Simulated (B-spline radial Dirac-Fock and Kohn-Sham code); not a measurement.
## Scattering functions of Bk²⁵⁺

System: Bk²⁵⁺, [Xe] 4f14 5d4.

These are calculated numbers from a radial B-spline solver; the model is relativistic Hartree-Fock (Dirac-Fock) wave functions, averaged over the configuration. f₀ is the Fourier transform of the spherical electron density, S the Waller-Hartree incoherent function, and s = sin θ/λ.

```
s (Å⁻¹)      f₀       S
      0  72.000   0.000
   0.04  71.885   0.096
   0.05  71.821   0.150
   0.06  71.742   0.215
   0.07  71.650   0.292
   0.09  71.423   0.479
   0.11  71.141   0.711
   0.13  70.806   0.984
   0.16  70.207   1.466
    0.2  69.238   2.231
   0.25  67.778   3.349
   0.31  65.713   4.867
   0.38  62.969   6.784
   0.47  59.101   9.334
   0.58  54.184  12.422
   0.72  48.144  16.192
    0.9  41.339  20.711
   1.11  34.965  25.371
   1.37  28.887  30.116
    1.7  23.075  35.046
    2.1  18.219  40.207
    2.6  14.729  45.786
   3.22  12.257  51.256
```

f₀ starts at the number of electrons, 72, and has fallen to half at s ≈ 1.08 Å⁻¹. The sum of ⟨r²⟩ over the electrons is 9.746 bohr².
